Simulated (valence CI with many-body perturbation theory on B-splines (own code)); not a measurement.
**No¹⁹⁺: electric-dipole lines**

Method: relativistic CI+MBPT: five valence electrons over a frozen Dirac-Fock core [Xe] 4f14 5d10, radial functions for each j: 7 s, 7 p, 7 d, 7 f, 4 g, 2 h, with the one-electron correlation potential Σ1, the two-electron term Σ2, the three-electron term Σ3, Breit, model QED; selected CI, second order for the rest, scaled by the run's own slope (own B-spline code, finite nucleus).

No measured spectrum was set against this ion. As an estimate, terms of the open shell hold to a few per cent of their energy, and close levels can change places; configurations with another count of f electrons can be misplaced by thousands of cm⁻¹. Among the levels kept, up to 1200 cm⁻¹ of a level comes from second order outside the variational space, and about a tenth of that is noise between levels of different J, which matters for small intervals.

Lines 201 to 250 of 553 in falling wavelength, among levels below 296200 cm⁻¹, chosen from the strongest by gf and those to the six lowest levels. Wavelengths and rates use the calculated energies, so an error of 2000 cm⁻¹ moves a line at 46.74 nm by 0.93 % and its rate by three times that or more. Electric multipoles are in the length gauge, E1 and E2 with the static RPA response of the core. Weak lines are less certain than strong ones. Lines between different terms over intervals too small for the method are left out, as are lines whose strength nearly cancels. Where a level lies close to another of its J and parity, the split of strength between their lines is uncertain. The highest levels of a list are the least certain.

Levels are named by their leading jj configuration (3d3/2^4 stands for four electrons in 3d with j = 3/2), which in mixed levels can hold well under half, so a name can repeat and another be missing. Letters in brackets count levels of one name in rising energy.

| λ vac (nm) | Upper | Lower | A (s⁻¹) | log gf | Branch % |
| --- | --- | --- | --- | --- | --- |
| 46.74 | (5f5/2 5f7/2^3 6s) J=9/2 [a] | (5f5/2 5f7/2^2 6s^2) J=9/2 [a] | 4.16e+06 | -2.87 | 9.7 |
| 46.74 | (5f5/2^2 5f7/2^2 6s) J=11/2 [d] | (5f5/2^2 5f7/2 6s^2) J=13/2 | 1.38e+06 | -3.27 | 0.1 |
| 46.71 | (5f5/2^2 5f7/2^2 6s) J=11/2 [a] | (5f5/2^2 5f7/2 6s^2) J=11/2 [a] | 6.59e+05 | -3.59 | 7.4 |
| 46.63 | (5f5/2^2 5f7/2^2 6s) J=13/2 [g] | (5f5/2 5f7/2^2 6s^2) J=11/2 [a] | 5.26e+06 | -2.62 | 4.2 |
| 46.58 | (5f5/2^2 5f7/2^2 6s) J=11/2 [e] | (5f5/2^2 5f7/2 6s^2) J=13/2 | 2.35e+06 | -3.04 | 0.4 |
| 46.49 | (5f5/2^3 5f7/2 6s) J=3/2 [c] | (5f5/2^3 6s^2) J=3/2 | 1.30e+06 | -3.77 | 25.2 |
| 46.49 | (5f5/2^2 5f7/2^2 6s) J=7/2 [i] | (5f5/2^2 5f7/2 6s^2) J=9/2 [b] | 4.43e+06 | -2.94 | 5.8 |
| 46.47 | (5f5/2^2 5f7/2^2 6s) J=11/2 [k] | (5f5/2 5f7/2^2 6s^2) J=9/2 [a] | 2.89e+07 | -1.95 | 38.4 |
| 46.46 | (5f5/2 5f7/2^3 6s) J=3/2 [b] | (5f5/2 5f7/2^2 6s^2) J=3/2 [a] | 1.22e+07 | -2.80 | 2.9 |
| 46.40 | (5f5/2^2 5f7/2 6s 6p1/2) J=11/2 [a] | (5f5/2^2 5f7/2 6s^2) J=11/2 [b] | 5.27e+06 | -2.69 | 0.5 |
| 46.37 | (5f5/2^2 5f7/2^2 6s) J=7/2 [b] | (5f5/2^3 6s^2) J=5/2 | 4.88e+06 | -2.90 | 19.0 |
| 46.35 | (5f5/2^2 5f7/2^2 6s) J=9/2 [n] | (5f5/2 5f7/2^2 6s^2) J=7/2 [a] | 5.03e+06 | -2.79 | 4.8 |
| 46.24 | (5f5/2^2 5f7/2^2 6s) J=3/2 [a] | (5f5/2^3 6s^2) J=5/2 | 1.34e+06 | -3.77 | 7.9 |
| 46.16 | (5f5/2^2 5f7/2^2 6s) J=11/2 [b] | (5f5/2^2 5f7/2 6s^2) J=11/2 [a] | 4.59e+05 | -3.76 | 7.5 |
| 46.12 | (5f5/2^2 5f7/2^2 6s) J=13/2 [g] | (5f5/2 5f7/2^2 6s^2) J=15/2 | 8.09e+06 | -2.44 | 6.5 |
| 46.11 | (5f5/2^2 5f7/2^2 6s) J=13/2 [c] | (5f5/2^2 5f7/2 6s^2) J=13/2 | 3.50e+06 | -2.81 | 18.6 |
| 46.06 | (5f5/2^2 5f7/2^2 6s) J=15/2 [e] | (5f5/2 5f7/2^2 6s^2) J=13/2 [a] | 8.88e+06 | -2.35 | 6.0 |
| 46.04 | (5f5/2^2 5f7/2^2 6s) J=7/2 [c] | (5f5/2^2 5f7/2 6s^2) J=9/2 [a] | 5.14e+05 | -3.88 | 1.6 |
| 46.02 | (5f5/2^2 5f7/2^2 6s) J=11/2 [d] | (5f5/2^2 5f7/2 6s^2) J=9/2 [a] | 3.97e+05 | -3.82 | 0.0 |
| 46.00 | (5f5/2^2 5f7/2^2 6s) J=7/2 [i] | (5f5/2^2 5f7/2 6s^2) J=5/2 [b] | 1.18e+07 | -2.52 | 15.4 |
| 45.99 | (5f5/2^2 5f7/2^2 6s) J=9/2 [h] | (5f5/2^2 5f7/2 6s^2) J=7/2 [b] | 7.98e+06 | -2.60 | 5.0 |
| 45.98 | (5f5/2^2 5f7/2^2 6s) J=9/2 [n] | (5f5/2 5f7/2^2 6s^2) J=9/2 [a] | 4.46e+06 | -2.85 | 4.3 |
| 45.98 | (5f5/2^2 5f7/2^2 6s) J=5/2 [h] | (5f5/2^2 5f7/2 6s^2) J=5/2 [b] | 6.57e+06 | -2.90 | 1.6 |
| 45.94 | (5f5/2^2 5f7/2^2 6s) J=15/2 [b] | (5f5/2^2 5f7/2 6s^2) J=13/2 | 1.16e+06 | -3.23 | 21.5 |
| 45.80 | (5f5/2^2 5f7/2^2 6s) J=9/2 [l] | (5f5/2^2 5f7/2 6s^2) J=9/2 [b] | 3.92e+06 | -2.91 | 1.3 |
| 45.75 | (5f5/2 5f7/2^3 6s) J=7/2 [b] | (5f5/2 5f7/2^2 6s^2) J=9/2 [a] | 4.77e+06 | -2.92 | 5.1 |
| 45.67 | (5f5/2^2 5f7/2^2 6s) J=5/2 [l] | (5f5/2 5f7/2^2 6s^2) J=7/2 [a] | 6.85e+06 | -2.89 | 2.4 |
| 45.57 | (5f5/2^2 5f7/2 6s 6p1/2) J=13/2 [a] | (5f5/2^2 5f7/2 6s^2) J=11/2 [b] | 1.39e+07 | -2.22 | 1.6 |
| 45.52 | (5f5/2^2 5f7/2^2 6s) J=9/2 [m] | (5f5/2^2 5f7/2 6s^2) J=9/2 [b] | 9.72e+06 | -2.52 | 17.9 |
| 45.39 | (5f5/2 5f7/2^3 6s) J=13/2 [b] | (5f5/2 5f7/2^2 6s^2) J=13/2 [a] | 4.00e+06 | -2.76 | 2.1 |
| 45.37 | (5f5/2^3 5f7/2 6s) J=7/2 [e] | (5f5/2^2 5f7/2 6s^2) J=9/2 [a] | 6.03e+06 | -2.83 | 3.9 |
| 45.36 | (5f5/2^2 5f7/2^2 6s) J=9/2 [k] | (5f5/2^2 5f7/2 6s^2) J=11/2 [b] | 1.32e+07 | -2.39 | 4.6 |
| 45.28 | (5f5/2^3 5f7/2 6s) J=11/2 [d] | (5f5/2^2 5f7/2 6s^2) J=13/2 | 8.84e+06 | -2.49 | 1.4 |
| 45.27 | (5f5/2^2 5f7/2^2 6s) J=9/2 [e] | (5f5/2^2 5f7/2 6s^2) J=9/2 [a] | 2.58e+06 | -3.10 | 7.5 |
| 45.26 | (5f5/2^2 5f7/2^2 6s) J=13/2 [a] | (5f5/2^2 5f7/2 6s^2) J=11/2 [a] | 7.61e+06 | -2.49 | 51.4 |
| 45.21 | (5f5/2^2 5f7/2 6s 6p1/2) J=15/2 | (5f5/2 5f7/2^2 6s^2) J=15/2 | 2.30e+07 | -1.95 | 2.4 |
| 45.19 | (5f5/2 5f7/2^3 6s) J=15/2 [b] | (5f5/2 5f7/2^2 6s^2) J=15/2 | 3.18e+06 | -2.81 | 3.6 |
| 45.19 | (5f5/2^2 5f7/2 6s 6p1/2) J=5/2 [a] | (5f5/2^2 5f7/2 6s^2) J=5/2 [b] | 7.32e+06 | -2.87 | 0.8 |
| 45.18 | (5f5/2^3 6s 6p1/2) J=3/2 [a] | (5f5/2^2 5f7/2 6s^2) J=5/2 [a] | 1.17e+07 | -2.85 | 5.9 |
| 45.15 | (5f5/2^2 5f7/2^2 6s) J=11/2 [j] | (5f5/2^2 5f7/2 6s^2) J=11/2 [b] | 3.94e+06 | -2.84 | 5.0 |
| 45.15 | (5f5/2^2 5f7/2 6s 6p1/2) J=11/2 [b] | (5f5/2 5f7/2^2 6s^2) J=9/2 [a] | 4.35e+06 | -2.80 | 0.2 |
| 45.11 | (5f5/2^2 5f7/2^2 6s) J=9/2 [l] | (5f5/2^2 5f7/2 6s^2) J=11/2 [b] | 5.20e+06 | -2.80 | 1.7 |
| 45.08 | (5f5/2^2 5f7/2 6s 6p1/2) J=5/2 [a] | (5f5/2^2 5f7/2 6s^2) J=3/2 [b] | 1.01e+07 | -2.73 | 1.1 |
| 45.06 | (5f5/2^2 5f7/2^2 6s) J=3/2 [b] | (5f5/2^3 6s^2) J=5/2 | 1.41e+07 | -2.76 | 15.7 |
| 45.06 | (5f5/2^2 5f7/2 6s 6p1/2) J=13/2 [b] | (5f5/2 5f7/2^2 6s^2) J=11/2 [a] | 3.42e+06 | -2.84 | 0.3 |
| 45.04 | (5f5/2^3 6s 6p1/2) J=3/2 [a] | (5f5/2^2 5f7/2 6s^2) J=3/2 [a] | 1.81e+07 | -2.66 | 9.1 |
| 45.03 | (5f5/2^2 5f7/2^2 6s) J=1/2 [c] | (5f5/2^2 5f7/2 6s^2) J=1/2 | 4.49e+07 | -2.56 | 3.9 |
| 45.03 | (5f5/2 5f7/2^3 6s) J=9/2 [b] | (5f5/2 5f7/2^2 6s^2) J=7/2 [a] | 1.34e+07 | -2.39 | 15.4 |
| 44.93 | (5f5/2^3 6s 6p1/2) J=5/2 | (5f5/2^2 5f7/2 6s^2) J=7/2 [b] | 3.68e+07 | -2.17 | 10.4 |
| 44.91 | (5f5/2^2 5f7/2 6s 6p1/2) J=3/2 [a] | (5f5/2^2 5f7/2 6s^2) J=3/2 [b] | 1.16e+07 | -2.85 | 1.1 |

The calculation behind this took 29 min of wall time on one thread of Intel Xeon at 2.3 GHz. The host was shared with other jobs, which can slow a run.
